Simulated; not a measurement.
A nudged elastic band was laid between two geometries of BCl2HO + H3P (9 atoms, charge 0, multiplicity 1).

Level of theory: RKS BLYP-D4/def2-SVP.

```
movable images  : 7
climbing image  : yes
spring          : 5.0 eV/Å²
optimiser       : quadratic models (default)
start path      : through a guess of the saddle point
force threshold : 0.03 eV/Å
iteration limit : 60
end points      : relaxed
```

Image 0:

```xyz
9
Properties=species:S:1:pos:R:3
B 0.059 -0.739 -0.172
Cl 0.475 -1.424 1.425
O 0.997 -0.511 -1.118
H 1.902 -0.715 -0.812
Cl -1.635 -0.382 -0.564
P -0.259 2.381 1.267
H -1.224 3.083 0.460
H -0.027 3.522 2.119
H -1.268 1.838 2.138
```

Image 8:

```xyz
9
Properties=species:S:1:pos:R:3
B -0.046 0.678 -0.419
Cl -0.347 -0.607 2.796
O 1.227 0.217 -0.433
H 1.317 -0.672 -0.832
Cl -1.381 -0.252 -1.171
P -0.385 2.480 0.230
H -1.562 2.179 0.992
H 0.522 2.457 1.344
H -0.325 0.572 2.236
```

Which bonds break or form, and what moves?

Bonds broken: B1–Cl2, P6–H9. Bonds formed: B1–P6, Cl2–H9. BCl2HO + H3P becomes BClH3OP + ClH.

Give the energies along the band, and the barrier.

It converged. The highest image is number 5 of 0 to 8, 1.89 eV above the first end and 1.14 eV above the last; the last end lies 0.75 eV above the first. The profile has 2 maxima (images 5, 7) with wells between them (image 6): this band takes more than one step, which may be the mechanism or a detour left from its start path. Neighbouring images differ by up to 1.4 eV, so the band resolves the path poorly. A vibrational analysis at the climbing image gives one clearly imaginary mode, 719i cm⁻¹: a first-order saddle point. The orbitals stay closed-shell, which can raise the energy where a bond breaks towards radicals; this wasn't checked here.

| image | path coordinate (Å) | energy (eV) | B1–Cl2 (Å) | P6–H9 (Å) | B1–P6 (Å) |
| --- | --- | --- | --- | --- | --- |
| 0 | 0.00 | 0.00 | 1.79 | 1.44 | 3.45 |
| 1 | 0.96 | 0.01 | 1.79 | 1.44 | 3.54 |
| 2 | 1.91 | 0.03 | 1.79 | 1.44 | 3.62 |
| 3 | 2.87 | 0.08 | 1.79 | 1.44 | 3.46 |
| 4 | 3.82 | 0.54 | 1.83 | 1.44 | 2.88 |
| 5 | 4.78 | 1.89 | 2.26 | 1.77 | 2.15 |
| 6 | 5.75 | 0.95 | 3.08 | 2.45 | 1.97 |
| 7 | 6.72 | 1.08 | 3.16 | 2.65 | 1.95 |
| 8 | 7.69 | 0.75 | 3.48 | 2.77 | 1.95 |

What is the geometry of the highest image?


```xyz
9
Properties=species:S:1:pos:R:3:forces:R:3
B -0.209 0.194 -0.061 0.01 0.00 -0.01
Cl -0.273 -0.707 2.011 0.00 0.00 0.00
O 0.986 -0.171 -0.611 0.00 0.00 0.01
H 1.752 -0.123 -0.011 0.00 0.00 0.00
Cl -1.729 -0.218 -0.909 0.00 0.00 0.00
P -0.336 2.293 0.372 -0.01 0.00 0.00
H -1.477 2.433 1.231 0.00 0.00 0.00
H 0.636 2.555 1.403 0.00 0.00 0.00
H -0.328 0.795 1.319 0.00 0.00 0.01
```

Run time: 4.9 min on 2 threads of Arm Neoverse V2, with other jobs on the host, peak memory 0.14 GiB.
